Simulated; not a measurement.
Program: an electronic-structure code.

Input file:

```yaml
crystal:
  lattice:
    - [8.381516, 0.0, 0.0]
    - [0.0, 8.381516, 0.0]
    - [0.0, 0.0, 8.381516]
  atoms:
    - { symbol: C, position: [0.43876261, 0.18676484, 0.72690255] }
    - { symbol: Cl, position: [0.66590461, 0.14630939, 0.78406273] }
    - { symbol: H, position: [0.4470822, 0.17127986, 0.59594491] }
    - { symbol: H, position: [0.37428169, 0.09600458, 0.78886561] }
    - { symbol: H, position: [0.42095869, 0.31722007, 0.7441871] }
    - { symbol: C, position: [0.72684334, 0.71397822, 0.33525531] }
    - { symbol: Cl, position: [0.85484724, 0.76192284, 0.18571048] }
    - { symbol: H, position: [0.61547857, 0.77308768, 0.29650763] }
    - { symbol: H, position: [0.69736306, 0.5706352, 0.3130339] }
    - { symbol: H, position: [0.78442502, 0.77506989, 0.42413216] }
    - { symbol: C, position: [0.09412686, 0.22505117, 0.89176576] }
    - { symbol: Cl, position: [-0.02833794, 0.16860001, 1.06508885] }
    - { symbol: H, position: [0.05684136, 0.35023438, 0.84146321] }
    - { symbol: H, position: [0.21286295, 0.17983124, 0.86966374] }
    - { symbol: H, position: [-0.00381389, 0.16115902, 0.81376635] }
    - { symbol: C, position: [-0.03157029, 0.61739281, 0.86807009] }
    - { symbol: Cl, position: [0.06062984, 0.73715494, 0.72798147] }
    - { symbol: H, position: [-0.01937557, 0.49341764, 0.85189198] }
    - { symbol: H, position: [0.05381855, 0.62285998, 0.96376879] }
    - { symbol: H, position: [-0.18203428, 0.63875276, 0.91564211] }
    - { symbol: C, position: [0.59212938, 0.50224423, -0.08390204] }
    - { symbol: Cl, position: [0.41387939, 0.4764935, 0.02248799] }
    - { symbol: H, position: [0.67097836, 0.40598195, -0.0327826] }
    - { symbol: H, position: [0.56539891, 0.4578827, -0.21116424] }
    - { symbol: H, position: [0.64375913, 0.62144446, -0.06595978] }
    - { symbol: C, position: [1.22602438, 0.30791833, 0.35923514] }
    - { symbol: Cl, position: [1.12168189, 0.35041931, 0.55758525] }
    - { symbol: H, position: [1.35747402, 0.35773221, 0.35031115] }
    - { symbol: H, position: [1.22759878, 0.19253392, 0.30842556] }
    - { symbol: H, position: [1.13186517, 0.37687641, 0.28336513] }
    - { symbol: C, position: [0.33291794, 0.87192302, 0.03817399] }
    - { symbol: Cl, position: [0.1810168, 0.7711257, 0.17268529] }
    - { symbol: H, position: [0.41278329, 0.93620656, 0.10775601] }
    - { symbol: H, position: [0.38937243, 0.78605842, -0.04785814] }
    - { symbol: H, position: [0.26859268, 0.93130425, -0.04569009] }
    - { symbol: C, position: [0.62439455, 0.18349204, 0.19907381] }
    - { symbol: Cl, position: [0.61368112, 0.33309373, 0.3450959] }
    - { symbol: H, position: [0.58879474, 0.23734404, 0.08618503] }
    - { symbol: H, position: [0.73562234, 0.12628959, 0.18976977] }
    - { symbol: H, position: [0.52038728, 0.10060177, 0.19991206] }
basis:
  ecutwfc: 420.0
kpoints:
  mp_grid: { grid: [1, 1, 1] }
hamiltonian:
  xc: lda
scf:
  occupations: { method: fermi_dirac, width: 0.02 }
  lower_state_search: "off"
  max_iter: 62
md:
  timestep: 0.75
  n_steps: 25
  ensemble: NVE
  temperature: 1500.0
  initial_velocities: maxwell_boltzmann
  seed: 297355
  nose_hoover: { tau: 50.0, chain_length: 5 }
```

Command:

```bash
$ dft run input.yaml --threads 1 --pin off --max-ram 3072MiB --backend cpu --events-out ev --progress --plain --runs-dir out
```

Question: Does this input run?

Answer: The input was rejected before any iteration.

```
Error: YAML parse error: error: line 60 column 13: unknown variant `NVE`, expected one of nve, nve_milne, nvt_langevin, nvt_nose_hoover, npt_langevin
  --> <input>:60:13
   |
58 |   timestep: 0.75
59 |   n_steps: 25
60 |   ensemble: NVE
   |             ^ unknown variant `NVE`, expected one of nve, nve_milne, nvt_langevin, nvt_nose_hoover, npt_langevin
61 |   temperature: 1500.0
62 |   initial_velocities: maxwell_boltzmann
```

The LDA dynamics run behind this (40 atoms in its input) lasted 0.03 s of wall time on one thread of Arm Neoverse V2. The host was shared, so the time is rough. The program was a development build.
